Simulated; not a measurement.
`C[O][Mg][Cl]` + `C1[SiH2][SiH2]1` → `C[O][MgH]` + `ClC1[SiH2][SiH2]1`  (redistribution)

Isolated molecules relaxed with PBE0-D4/def2-TZVP; ΔE leaves out vibrations. CCSD(T)/CBS adds triple-zeta CCSD(T) − MP2 to the extrapolated MP2 energy (def2 sets, frozen cores). Functionals use def2-TZVPP. B3LYP here is the variant with VWN-RPA as its local correlation; programs differ in this. For Mg outer-core shells are correlated without core-valence functions, which leaves a few kJ/mol of doubt a bond. One conformer a species, not always the lowest. Close contacts that the SMILES don't draw, and that count in the energies: H···Si 1.61 Å in `ClC1[SiH2][SiH2]1`.

Problem. Is it downhill or uphill in electronic energy at CCSD(T)/CBS, and by how much? (Estimate.)

Solution. The program gave: Uphill: ΔE = +313.8 kJ/mol.

Problem. What do these levels give: revPBE-D4, r2SCAN-D4, B97M-V, B3LYP-D4, r2SCAN0-D4, ωB97M-V, r2SCAN0, MP2/def2-TZVPP, SCS-MP2/def2-TZVPP, CCSD(T)/def2-TZVPP, MP2/CBS(def2), CCSD/CBS(def2)? (An estimate is asked.)

Solution. The calculation gave: revPBE-D4 281.8, r2SCAN-D4 321.0, B97M-V 295.5, B3LYP-D4 301.1, r2SCAN0-D4 326.4, ωB97M-V 297.5, r2SCAN0 328.1, MP2/def2-TZVPP 319.2, SCS-MP2/def2-TZVPP 317.0, CCSD(T)/def2-TZVPP 308.8, MP2/CBS(def2) 324.3, CCSD/CBS(def2) 320.6 kJ/mol.

Largest T1 diagnostic among the species: 0.015.

Leaving LDA and LC-ωPBE aside and taking each functional with its dispersion term where it has one, the values spread over 44.6 kJ/mol, from revPBE-D4 to r2SCAN0-D4. LDA lies −15.5 kJ/mol from PBE without D4. The D4 term adds −11.2 kJ/mol with B3LYP and −5.6 kJ/mol with PBE0; it sums over pairs of atoms, weighted by their polarisabilities, and B3LYP, whose exchange is more repulsive, gets the larger term. From r2SCAN to r2SCAN0 (25 % exact exchange), in def2-TZVPP and without D4, ΔE moves by +5.7 kJ/mol.

Wall times of runs on species here (7 to 9 atoms): revPBE-D4/def2-TZVPP single point (4 runs), 0.6 to 3.3 s each; PBE0-D4/def2-TZVPP single point (4 runs), 0.8 to 5 s each; r2SCAN0-D4/def2-TZVPP single point (4 runs), 1.4 to 8.5 s each; B97M-V/def2-TZVPP single point (4 runs), 2.1 to 14 s each; PBE0-D4/def2-TZVP relaxation (4 runs), 6.5 to 42 s each; PBE0-D4/def2-TZVP vibrational analysis (4 runs), 26 s to 2.9 min each. They ran on 2 to 4 threads of various AMD EPYC, Arm Neoverse and Intel Xeon processors (where recorded). Some hosts were shared, and the program was a development build.
